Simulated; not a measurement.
Results of a calculation; reference values are marked as such.
All-electron atom: the calcium ion Ca+ in [Ne] 3s2 3p5 4s1 3d1 (not the ground configuration). Level of theory: Dirac Kohn-Sham, XLYP, spin-unpolarised, spherical densities, finite nucleus; open shells fill j = l - 1/2 first; Fermi nuclear charge, rms radius 3.4776 fm (a radial shooting solver on a logarithmic mesh with Libxc functionals).

Radial electron density D(r) = 4 pi r^2 rho(r):

r (bohr),D(r) (e/bohr)
0.007527,2.943
0.008624,3.686
0.00988,4.588
0.01132,5.669
0.01307,7.028
0.01498,8.524
0.01716,10.23
0.01966,12.12
0.02252,14.15
0.0258,16.27
0.02956,18.35
0.03387,20.28
0.03912,21.98
0.04481,23.08
0.05134,23.56
0.05882,23.34
0.06739,22.45
0.07721,21.03
0.08846,19.40
0.1013,17.95
0.117,17.07
0.1341,17.22
0.1536,18.38
0.176,20.33
0.2017,22.50
0.231,24.12
0.2647,24.45
0.3032,23.06
0.3502,19.79
0.4012,15.65
0.4597,11.46
0.5267,8.193
0.6034,6.401
0.6913,6.063
0.792,6.631
0.9074,7.303
1.048,7.406
1.201,6.687
1.375,5.370
1.576,3.865
1.805,2.544
2.068,1.601
2.37,1.034
2.715,0.7273
3.135,0.5426
3.592,0.4090
4.116,0.2841
4.715,0.1735
5.402,0.09056
6.189,0.03953
7.091,0.01395
8.124,0.003790
9.382,0.0007008
10.75,0.0001042

D(r) has 3 maxima, at r = 0.0526, 0.254, 0.991 bohr, and minima at 0.123, 0.670 bohr, inside which lie 2.15, 10.41 electrons.

The run behind this needed 0.18 s on one thread (processor not recorded).
